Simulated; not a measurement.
CH3BOSe (`B[Se]C=O`), relaxed with RKS PBE-D4/def2-SVP from a rough embedded geometry. The force threshold is 0.03 eV/Å; the program also tests the step.

The species carries charge 0 and has multiplicity 1.

Start:

```xyz
7

B    -0.892   -0.740   -0.704
Se   -1.001    0.983    0.221
C     0.843    0.809    0.722
O     1.199    0.375    1.719
H    -1.143   -1.794   -0.109
H    -0.633   -0.863   -1.868
H     1.628    1.230    0.019
```

```json
{"step": "1", "energy (eV)": "-69131.9338", "largest force (eV/Å)": "4.162", "largest move (Å)": "0.000"}
{"step": "2", "energy (eV)": "-69132.2137", "largest force (eV/Å)": "1.091", "largest move (Å)": "0.094"}
{"step": "3 (rejected)", "energy (eV)": "-69132.0947", "largest force (eV/Å)": "3.635", "largest move (Å)": "0.194"}
{"step": "4", "energy (eV)": "-69132.3095", "largest force (eV/Å)": "0.841", "largest move (Å)": "0.097"}
{"step": "5", "energy (eV)": "-69132.4153", "largest force (eV/Å)": "0.931", "largest move (Å)": "0.100"}
{"step": "6", "energy (eV)": "-69132.5590", "largest force (eV/Å)": "1.366", "largest move (Å)": "0.147"}
{"step": "7", "energy (eV)": "-69132.7517", "largest force (eV/Å)": "1.081", "largest move (Å)": "0.195"}
{"step": "8", "energy (eV)": "-69132.9578", "largest force (eV/Å)": "0.964", "largest move (Å)": "0.200"}
{"step": "9", "energy (eV)": "-69133.1530", "largest force (eV/Å)": "0.631", "largest move (Å)": "0.200"}
{"step": "10", "energy (eV)": "-69133.2185", "largest force (eV/Å)": "1.523", "largest move (Å)": "0.195"}
{"step": "11", "energy (eV)": "-69133.3270", "largest force (eV/Å)": "0.506", "largest move (Å)": "0.199"}
{"step": "12", "energy (eV)": "-69133.3790", "largest force (eV/Å)": "0.280", "largest move (Å)": "0.200"}
{"step": "13", "energy (eV)": "-69133.3895", "largest force (eV/Å)": "0.163", "largest move (Å)": "0.060"}
{"step": "14", "energy (eV)": "-69133.4049", "largest force (eV/Å)": "0.202", "largest move (Å)": "0.184"}
{"step": "15 (rejected)", "energy (eV)": "-69133.4036", "largest force (eV/Å)": "0.212", "largest move (Å)": "0.062"}
{"step": "16", "energy (eV)": "-69133.4079", "largest force (eV/Å)": "0.014", "largest move (Å)": "0.021"}
```

End:

```xyz
7

B    -0.967   -0.788   -0.706
Se   -0.920    0.137    0.962
C     0.950    0.820    0.776
O     1.504    1.491    1.597
H    -1.977   -1.383   -1.006
H     0.019   -0.755   -1.418
H     1.391    0.477   -0.204
```

Hardware: 2 threads of an Arm Neoverse V1 on a shared host. Wall time 30 s, peak host memory 0.14 GiB.
